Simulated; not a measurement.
mer-Ir(salicylaldiminate)3 (C₂₁H₁₈IrN₃O₃). Total charge 0; singlet. Geometry PBE-D4/def2-SVP.

```xyz
46

C    -1.6046   -1.9635   -1.7757
C    -2.5127   -3.0695   -1.7841
C    -2.9400   -3.6579   -2.9660
C    -2.4883   -3.1818   -4.2227
C    -1.6058   -2.1133   -4.2518
C    -1.1384   -1.4760   -3.0619
C    -0.2312   -0.3765   -3.2317
C     0.4157   -0.9299    2.4913
C     0.0513   -0.9198    3.8762
C     0.7091   -1.7050    4.8117
C     1.7781   -2.5550    4.4300
C     2.1596   -2.5864    3.0976
C     1.5126   -1.7946    2.1014
C     2.0064   -1.9083    0.7612
C     1.0515    2.7966    0.2426
C     2.1328    3.6976    0.4979
C     1.9220    5.0510    0.7232
C     0.6143    5.5965    0.7098
C    -0.4565    4.7496    0.4662
C    -0.2869    3.3533    0.2261
C    -1.4798    2.5897   -0.0139
Ir    0.0345    0.0498   -0.3211
N     0.3131    0.3309   -2.2709
N     1.5696   -1.2652   -0.2933
N    -1.5360    1.3105   -0.2747
O    -1.2787   -1.4793   -0.6051
O    -0.2716   -0.1648    1.6913
O     1.3698    1.5427    0.0364
H    -2.8551   -3.4313   -0.8039
H    -3.6398   -4.5075   -2.9231
H    -2.8316   -3.6515   -5.1557
H    -1.2418   -1.7273   -5.2181
H     0.0264   -0.1075   -4.2740
H     0.9404    1.0914   -2.5670
H    -0.7794   -0.2585    4.1615
H     0.3933   -1.6659    5.8665
H     2.2942   -3.1752    5.1769
H     2.9897   -3.2380    2.7784
H     2.8473   -2.6133    0.6137
H     2.0585   -1.4861   -1.1688
H     3.1431    3.2635    0.5123
H     2.7857    5.7063    0.9184
H     0.4521    6.6684    0.8925
H    -1.4832    5.1510    0.4551
H    -2.4335    3.1504    0.0298
H    -2.4762    0.9097   -0.3843
```

In the def2 sets Ir takes a core potential; there is no spin–orbit coupling. Single mean-field runs in def2-SVP, def2-TZVP are fitted with def2-universal-jkfit. The restricted singlet is unstable towards broken spin symmetry in Hartree–Fock (as tested in another run); at PBE-D4/def2-SVP, PBE-D4/def2-TZVP, r2SCAN-D4/def2-TZVP, PBE0-D4/def2-SVP and others this wasn't settled.

Estimate the orbital energies around the gap (eV) with PBE-D4/def2-SVP, PBE-D4/def2-TZVP, r2SCAN-D4/def2-TZVP, PBE0-D4/def2-SVP, PBE0-D4/def2-TZVP.


```json
{"orbital": "HOMO−9", "PBE-D4/def2-SVP": "-6.64", "PBE-D4/def2-TZVP": "-6.71", "r2SCAN-D4/def2-TZVP": "-6.95", "PBE0-D4/def2-SVP": "-7.98", "PBE0-D4/def2-TZVP": "-7.99"}
{"orbital": "HOMO−8", "PBE-D4/def2-SVP": "-6.33", "PBE-D4/def2-TZVP": "-6.42", "r2SCAN-D4/def2-TZVP": "-6.65", "PBE0-D4/def2-SVP": "-7.58", "PBE0-D4/def2-TZVP": "-7.62"}
{"orbital": "HOMO−7", "PBE-D4/def2-SVP": "-6.21", "PBE-D4/def2-TZVP": "-6.29", "r2SCAN-D4/def2-TZVP": "-6.48", "PBE0-D4/def2-SVP": "-7.33", "PBE0-D4/def2-TZVP": "-7.36"}
{"orbital": "HOMO−6", "PBE-D4/def2-SVP": "-6.17", "PBE-D4/def2-TZVP": "-6.25", "r2SCAN-D4/def2-TZVP": "-6.45", "PBE0-D4/def2-SVP": "-7.26", "PBE0-D4/def2-TZVP": "-7.28"}
{"orbital": "HOMO−5", "PBE-D4/def2-SVP": "-5.75", "PBE-D4/def2-TZVP": "-5.80", "r2SCAN-D4/def2-TZVP": "-5.98", "PBE0-D4/def2-SVP": "-6.98", "PBE0-D4/def2-TZVP": "-6.97"}
{"orbital": "HOMO−4", "PBE-D4/def2-SVP": "-5.58", "PBE-D4/def2-TZVP": "-5.64", "r2SCAN-D4/def2-TZVP": "-5.80", "PBE0-D4/def2-SVP": "-6.67", "PBE0-D4/def2-TZVP": "-6.68"}
{"orbital": "HOMO−3", "PBE-D4/def2-SVP": "-5.23", "PBE-D4/def2-TZVP": "-5.28", "r2SCAN-D4/def2-TZVP": "-5.42", "PBE0-D4/def2-SVP": "-6.34", "PBE0-D4/def2-TZVP": "-6.32"}
{"orbital": "HOMO−2", "PBE-D4/def2-SVP": "-4.91", "PBE-D4/def2-TZVP": "-5.00", "r2SCAN-D4/def2-TZVP": "-5.14", "PBE0-D4/def2-SVP": "-5.86", "PBE0-D4/def2-TZVP": "-5.90"}
{"orbital": "HOMO−1", "PBE-D4/def2-SVP": "-4.58", "PBE-D4/def2-TZVP": "-4.64", "r2SCAN-D4/def2-TZVP": "-4.78", "PBE0-D4/def2-SVP": "-5.63", "PBE0-D4/def2-TZVP": "-5.64"}
{"orbital": "HOMO", "PBE-D4/def2-SVP": "-4.28", "PBE-D4/def2-TZVP": "-4.34", "r2SCAN-D4/def2-TZVP": "-4.48", "PBE0-D4/def2-SVP": "-5.31", "PBE0-D4/def2-TZVP": "-5.34"}
{"orbital": "LUMO", "PBE-D4/def2-SVP": "-2.44", "PBE-D4/def2-TZVP": "-2.53", "r2SCAN-D4/def2-TZVP": "-2.45", "PBE0-D4/def2-SVP": "-1.70", "PBE0-D4/def2-TZVP": "-1.76"}
{"orbital": "LUMO+1", "PBE-D4/def2-SVP": "-2.20", "PBE-D4/def2-TZVP": "-2.29", "r2SCAN-D4/def2-TZVP": "-2.20", "PBE0-D4/def2-SVP": "-1.43", "PBE0-D4/def2-TZVP": "-1.49"}
{"orbital": "LUMO+2", "PBE-D4/def2-SVP": "-2.07", "PBE-D4/def2-TZVP": "-2.18", "r2SCAN-D4/def2-TZVP": "-2.09", "PBE0-D4/def2-SVP": "-1.29", "PBE0-D4/def2-TZVP": "-1.37"}
{"orbital": "LUMO+3", "PBE-D4/def2-SVP": "-0.73", "PBE-D4/def2-TZVP": "-0.91", "r2SCAN-D4/def2-TZVP": "-0.72", "PBE0-D4/def2-SVP": "0.22", "PBE0-D4/def2-TZVP": "0.03"}
{"orbital": "LUMO+4", "PBE-D4/def2-SVP": "-0.70", "PBE-D4/def2-TZVP": "-0.81", "r2SCAN-D4/def2-TZVP": "-0.60", "PBE0-D4/def2-SVP": "0.37", "PBE0-D4/def2-TZVP": "0.16"}
{"orbital": "LUMO+5", "PBE-D4/def2-SVP": "-0.60", "PBE-D4/def2-TZVP": "-0.77", "r2SCAN-D4/def2-TZVP": "-0.51", "PBE0-D4/def2-SVP": "0.61", "PBE0-D4/def2-TZVP": "0.41"}
```

Wall time of the runs with 46 atoms in the input: PBE0-D4/def2-SVP single point, 6 s; PBE-D4/def2-SVP single point, 6.5 s; PBE0-D4/def2-TZVP single point, 9 s; PBE-D4/def2-TZVP single point, 10 s; r2SCAN-D4/def2-TZVP single point, 14 s. They ran on one NVIDIA H100 GPU, with 4 threads of AMD EPYC 7R13. Launch command: `dft run in.yaml --threads 4 --pin off --events-out ev --progress --plain --max-ram 66560MiB --backend cuda --devices 0, --max-vram 37GiB`. Each time covers all that its run computed. The hosts and some GPUs were shared with other jobs. The program was a development build.
